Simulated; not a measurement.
Input:

Input:
```yaml
crystal:
  periodic: [false, false, false]
  atoms:
    - {symbol: N, position_ang: [0.01342490, -0.00536040, -0.32055228]}
    - {symbol: O, position_ang: [1.05220958, 0.29165239, 0.17971679]}
    - {symbol: O, position_ang: [-1.06395637, -0.28696204, 0.10076646]}
basis:
  gaussian:
    orbitals: def2-TZVP
hamiltonian:
  xc: b3lyp
  dispersion: d3bj
magnetization: {spin_polarized: true, initial_magnetization: 1}
phonons: {temperatures: {t_min: 298.15, t_max: 298.15, t_step: 100}}
```

Problem. What final total energy does it print?

Solution. -205.16865 Eh (B3LYP-D3(BJ)/def2-TZVP). The basis has 93 functions.
